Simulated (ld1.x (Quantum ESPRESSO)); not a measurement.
## manganese: excitation energies, all-electron against TM

* Element: Mn (Z = 25)
* Generator: ld1.x (Quantum ESPRESSO) 7.5
* Type: norm-conserving Troullier–Martins (Kleinman–Bylander form)
* Functional: PBE
* Relativity: scalar-relativistic
* Frozen core: [Ar]
* Valence charge: 7
* Reference configuration: 3d5 4s1 4p0 (charge +1)
* Partial waves: 4s (bound): rc 2.15 bohr; 4p (bound, empty): rc 2.55 bohr; 3d (bound): rc 1.35 bohr
* Local potential: the d channel
* Core correction: none

Energies are relative to the spin-unpolarised reference configuration 3d5 4s1 4p0; without spin polarisation the order of configurations can differ from experiment.

```json
{"valence configuration": "3d5 4s2 4p0", "charge": "0", "ΔE all-electron (eV)": "-8.416", "error AE − PS (meV)": "+17"}
{"valence configuration": "3d5 4s0 4p0", "charge": "+2", "ΔE all-electron (eV)": "15.599", "error AE − PS (meV)": "+69"}
{"valence configuration": "3d4 4s0 4p0", "charge": "+3", "ΔE all-electron (eV)": "48.118", "error AE − PS (meV)": "+85"}
{"valence configuration": "3d6 4s1 4p0", "charge": "0", "ΔE all-electron (eV)": "-8.774", "error AE − PS (meV)": "-47"}
{"valence configuration": "3d5 4s0 4p1", "charge": "+1", "ΔE all-electron (eV)": "4.740", "error AE − PS (meV)": "+8.9"}
{"valence configuration": "3d5 4s1.5 4p0", "charge": "+0.5", "ΔE all-electron (eV)": "-5.055", "error AE − PS (meV)": "+6.4"}
{"valence configuration": "3d5.5 4s1.5 4p0", "charge": "0", "ΔE all-electron (eV)": "-8.898", "error AE − PS (meV)": "+6.8"}
```

These tests converged, but a pseudo level misses the all-electron one widely, so the file describes the atom poorly there or has found another state: 3d4 4s0 4p0: empty 4p by 5.1 eV (a node warning on the way).

Note: ghost states, extra bound levels that the all-electron valence spectrum of the same l lacks: s at -260.5 eV, p at -109.8 eV. A true bound ghost makes a file unfit for plane-wave use.

The run behind this took 1.6 s on one thread (processor not recorded).
